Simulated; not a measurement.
Species: Ac+. Configuration: [Rn] 7s2. Method: scalar-relativistic Kohn-Sham, PBE, spin-polarised, spherical densities, finite nucleus; Fermi nuclear charge, rms radius 5.6697 fm; computed with a radial shooting solver on a logarithmic mesh with Libxc functionals.

X-ray form factor f0, the Fourier transform of the density (f0(0) = 88):

sin(theta)/lambda (1/angstrom),f0 (electrons)
0.05,86.486
0.1,82.869
0.15,78.606
0.2,74.353
0.25,70.255
0.3,66.385
0.4,59.499
0.5,53.636
0.6,48.532
0.8,40.179
1,33.851
1.25,27.734
1.5,22.938
2,16.784

The run behind this took 0.35 s of wall time on one thread (processor not recorded).
